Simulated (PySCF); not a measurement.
CH₅S, charge +1, quintet, at a GFN2-xTB geometry of the parent state (a higher spin typed on purpose: for a closed-shell molecule this is an excited state).

The PySCF input:
```python
from pyscf import gto, scf, dft

mol = gto.M(
    atom='''
C    -1.13733988   -0.15488493    0.31956678
S     0.57631004    0.06030404   -0.26311906
H    -1.76532359    0.54315093   -0.22980945
H    -1.44558655   -1.16978631    0.07792438
H    -1.21784394    0.02192839    1.38740599
H     0.83830333    1.23610769    0.35754640
H     1.19352933   -0.66695567    0.69943691
''',
    basis='pcseg-1',
    charge=1,
    spin=4,
    verbose=4,
)

mf = dft.UKS(mol)
mf.xc = 'blyp'
mf.kernel()
mf.analyze()
```

What number of basis functions does BLYP/pcseg-1 in PySCF give?

57

Give the nuclear repulsion energy at the level BLYP/pcseg-1.

64.5812 Eh

Give the HOMO energy at the level BLYP/pcseg-1.

-8.32 eV

Estimate the <S^2> that BLYP/pcseg-1 returns for this input.

6.004

Give the total energy at the level BLYP/pcseg-1.

-438.3691 Eh

These values belong to the state on which the SCF converged, which isn't shown to be the lowest.
